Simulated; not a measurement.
Gas-phase electronic energies from the program, PBE0-D4/def2-TZVP geometries. CBS: MP2 limit from def2 TZ/QZ plus the TZ coupled-cluster correction, frozen cores. This one scheme is used for every species. Functionals use def2-TZVPP. For Br, Ga outer-core shells are correlated without core-valence functions, which leaves a few kJ/mol of doubt a bond. Scalar relativity is left out up to krypton. One conformer a species, not always the lowest.

`C[SiH2][GaH][NH2]` + HBr → `C[SiH2][GaH][Br]` + NH₃  (ligand exchange at a Ga–N bond)

**Question.** Is it downhill or uphill in electronic energy at CCSD(T)/CBS, and by how much? (Best estimate.)

**Answer.** Computed: Downhill: ΔE = -93.1 kJ/mol.

**Question.** What do these levels give: r2SCAN, CCSD(T)/def2-SVP, SCS-MP2/def2-TZVPP, HF/def2-QZVPP, MP2/CBS(def2), CCSD/CBS(def2)? (An estimate is asked.)

**Answer.** The program gave: r2SCAN -97.7, CCSD(T)/def2-SVP -83.1, SCS-MP2/def2-TZVPP -93.8, HF/def2-QZVPP -111.2, MP2/CBS(def2) -95.6, CCSD/CBS(def2) -94.9 kJ/mol.

Largest T1 diagnostic among the species: 0.014.

In def2-TZVPP, CCSD(T) changes the Hartree–Fock value by +20.5 kJ/mol (the triples alone add +1.8 kJ/mol) and MP2 changes it by +17.9 kJ/mol. From BLYP to BHLYP (50 % exact exchange), in def2-TZVPP and without D4, ΔE moves by −10.8 kJ/mol. At CCSD(T), def2-SVP lies +10.0 kJ/mol from the extrapolated value and def2-TZVPP +0.7 kJ/mol.

Wall times of runs on species here (2 to 12 atoms): PBE0-D4/def2-TZVPP single point (4 runs), 0.46 to 3.9 s each; CCSD(T)/def2-TZVPP single point (4 runs), 0.89 s to 3.8 min each. They ran on 2 to 4 threads of various AMD EPYC and Arm Neoverse processors. The hosts were shared, so the times are rough. The program was a development build.
